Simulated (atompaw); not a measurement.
# Pseudopotential generation for nickel (Ni): PAW (atompaw), PBEsol, scalar-relativistic.

Ni, PAW, made with atompaw 4.2.0.5 (PBEsol, scalar-relativistic). Core [Ne], reference 3s2 3p6 3d8 4s2 4p0. Waves: 3s (bound): rc 1.15 bohr; 4s (bound): rc 1.15 bohr; 3p (bound): rc 1.05 bohr; 4p (bound, empty): rc 0.35 bohr; 3d (bound): rc 1.15 bohr; 3d channel at 0.2 Ry: rc 0.75 bohr. Local part: bessel scheme, radius 0.90 bohr. Core correction: smooth core density matched at 0.70 bohr. Augmentation charge: sinc compensation charge, radius 0.85 bohr; PAW radius 1.15 bohr; waves and projectors: custom polynom2 7 10 vanderbiltortho.

All-electron outer shells of the reference configuration (PBEsol, scalar-relativistic, ld1.x):

```
shell  level (eV)  outermost node (bohr)  outermost maximum (bohr)
   2s     -980.86                   0.07                      0.21
   2p     -844.17                      –                      0.16
   3s     -110.78                   0.30                      0.64
   3p      -71.25                   0.27                      0.65
   3d       -8.90                      –                      0.63
   4s       -5.66                   0.92                      2.24
   4p       -1.19                   1.00                      3.14
```

**Question.** Does the generator finish with these settings?

**Answer.** No. atompaw 4.2.0.5 stopped with "atompaw: The overlap operator has at least one negative eigenvalue!": the overlap operator built from these waves and projectors is not positive definite.

Time and hardware: the atompaw run behind this lasted 7.1 s of wall time on one thread (processor not recorded).
